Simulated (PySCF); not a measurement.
Species: C6H7N.
Structure used (PBE0-D3(BJ)/def2-SVP), in Å, numbered top down from 1:
```xyz
14
C6H7N angstrom
C     -2.619    0.657    0.530
C     -1.677   -0.097    0.641
C     -0.523   -0.979    0.749
C      0.504   -0.764   -0.366
C      1.100    0.646   -0.377
C      1.848    0.948    0.838
N      2.429    1.160    1.817
H     -3.461    1.319    0.448
H     -0.863   -2.028    0.733
H     -0.042   -0.827    1.731
H      1.310   -1.506   -0.258
H      0.030   -0.941   -1.344
H      1.774    0.773   -1.238
H      0.297    1.394   -0.481
```

Method: delta-SCF UKS SCAN, pcX-2 on the ionised atom, pcseg-1 elsewhere, spin-free X2C (PySCF). The ground state was rerun for each ionised atom, in the same mixed basis as its hole state.

| ionised atom | basis functions | E(ground) (Eh) | E(ionised) (Eh) |
| --- | --- | --- | --- |
| C1 | 164 | -287.46123 | -276.78707 |
| C2 | 164 | -287.46190 | -276.76915 |
| C3 | 164 | -287.45701 | -276.73005 |
| C4 | 164 | -287.45716 | -276.74351 |
| C5 | 164 | -287.45718 | -276.71480 |
| C6 | 164 | -287.46316 | -276.72104 |
| N7 | 164 | -287.46931 | -272.58370 |

**Question.** What are the 1s binding energies?

**Answer.** E(ionised) − E(ground), at 27.2114 eV a hartree:

```csv
atom,environment,difference (Eh),binding energy (eV)
C1,terminal alkyne carbon,10.67416,290.46
C2,alkyne carbon,10.69275,290.96
C3,propargylic carbon,10.72696,291.90
C4,chain CH2 carbon,10.71365,291.53
C5,sp3 carbon next to a nitrile,10.74238,292.32
C6,nitrile carbon,10.74212,292.31
N7,nitrile nitrogen,14.88561,405.06
```

**Question.** How much do the ground-state energies differ, and what would follow from using one of them for all holes?

**Answer.** They run from -287.4693 Eh (core basis on N7) to -287.4570 Eh (on C3), 0.0123 Eh or 0.33 eV apart, for one and the same state in different bases and grids. Pairing the ion of C3 with the ground state of N7 would put its binding energy 0.33 eV too high.

Only 1s holes are shown. Spin contamination (⟨S²⟩ against 0.75 for a pure doublet) is marked for C 1s of C2 (0.87), which makes this value less certain. Isolated species at its PBE0-D3(BJ)/def2-SVP geometry (one conformer only).

The PySCF run behind this (14 atoms in its input) took 76 s (wall time) on one thread (processor not recorded).
